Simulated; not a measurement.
Reaction (cleavage of the Si–Si bond): `C=C[SiH2][SiH2]Cl` + NH₃ → `C=C[SiH2]N` + `[SiH3]Cl`

Gas-phase electronic energies from the program, PBE0-D4/def2-TZVP geometries. CCSD(T)/CBS is the MP2 limit (def2-TZVPP, def2-QZVPP) plus CCSD(T) − MP2 in def2-TZVPP, frozen cores. This one scheme is used for every species. DFT in def2-TZVPP. B3LYP here is the variant with VWN-RPA as its local correlation; programs differ in this. One conformer a species, not always the lowest.

CCSD(T)/CBS gives -0.48 eV.

(1) Another level gave -0.44 eV. Which?
A. LDA (SPW92)/def2-TZVPP
B. B3LYP/def2-TZVPP
C. SCS-MP2/def2-TZVPP
D. r2SCAN-D4/def2-TZVPP

Largest T1 diagnostic among the species: 0.011.

Answers

(1) D. r2SCAN-D4 -0.44, LDA (SPW92) -0.38, B3LYP -0.52, SCS-MP2/def2-TZVPP -0.58 eV.

Leaving LDA and LC-ωPBE aside and taking each functional with its dispersion term where it has one, the values, not all of them listed here, spread over 0.27 eV, from CAM-B3LYP-D4 to PBE-D4. LDA lies −0.06 eV from PBE without D4. From PBE to PBE0 (25 % exact exchange), in def2-TZVPP and without D4, ΔE moves by −0.07 eV.

CCSD(T)/CBS has its own doubt, a few kJ/mol and more with outer-core shells, so smaller differences from it don't rank the levels.

Wall times of runs on species here (4 to 12 atoms): LC-wPBE/def2-TZVPP single point, 0.75 s on 2 threads; PBE0-D4/def2-TZVP vibrational analysis (4 runs), 7.5 s to 5.3 min each on 2 to 4 threads. They ran on AMD EPYC 7R13 or Arm Neoverse V1 (where recorded). Some hosts were shared with other jobs. The program was a development build.
